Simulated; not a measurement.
Values are calculated unless marked as measured or tabulated.
Ionisation ladder of dubnium, from Db I to Db XIV. Each ion is in the ground configuration listed by NIST, and IE = E(next ion) - E(this ion). Level of theory: scalar-relativistic Kohn-Sham, BLYP, spin-polarised, spherical densities, finite nucleus; open shells are filled with parallel spins first (spin-orbit coupling, left out, can overturn this in heavy ions); Fermi nuclear charge, rms radius 5.96 fm (estimated from 0.836 A^(1/3) + 0.57 fm) (a radial shooting solver on a logarithmic mesh with Libxc functionals).

species      configuration  E (hartree)  IE, Delta-SCF (eV)  -e(HOMO) (eV)     HOMO  IE, NIST (eV)    kind  error (eV)
Db I     [Rn] 5f14 6d3 7s2  -39449.7439               6.943          3.208    6d up            6.8  theory      +0.143
Db II    [Rn] 5f14 6d2 7s2  -39449.4888              16.273         10.947    6d up             14  theory      +2.273
Db III   [Rn] 5f14 6d2 7s1  -39448.8907              25.141         19.211    6d up             23  theory      +2.041
Db IV        [Rn] 5f14 6d2  -39447.9668              33.101         27.879    6d up             33  theory      +0.101
Db V         [Rn] 5f14 6d1  -39446.7504              44.041         38.477    6d up             43  theory      +1.041
Db VI            [Rn] 5f14  -39445.1319              86.584         76.531       5f             86  theory      +0.584
Db VII           [Rn] 5f13  -39441.9500              107.27         96.719  5f down             99  theory        +8.4
Db VIII          [Rn] 5f12  -39438.0080              128.90         117.90  5f down            126  theory        +2.9
Db IX            [Rn] 5f11  -39433.2711              151.39         139.97  5f down            145  theory        +6.3
Db X             [Rn] 5f10  -39427.7077              174.69         161.05  6p down            172  theory        +2.7
Db XI             [Rn] 5f9  -39421.2881              198.74         180.66  6p down            196  theory        +2.7
Db XII            [Rn] 5f8  -39413.9847              223.49         200.81  6p down            221  theory        +2.6
Db XIII           [Rn] 5f7  -39405.7716              255.31         221.48  6p down            254  theory        +1.3
Db XIV            [Rn] 5f6  -39396.3892              281.85         243.18  6p down            274  theory        +7.8

Reference values: NIST Atomic Spectra Database (exp. = measured, semi-emp. = semi-empirical, theory = theoretical value adopted there). Errors are taken from the NIST values before rounding. The ionisation energy per charge of the ion left behind rises most, in proportion, at Db VI ([Rn] 5f14), from 8.808 to 14.431 eV. Open shells are spherical and high-spin; term and fine-structure splittings are not resolved. Spin-orbit splitting is averaged out at the scalar-relativistic level.

Cost: 15 timed runs behind this needed 0.3 to 0.38 s of wall time each (median 0.34 s), on one thread (processor not recorded).
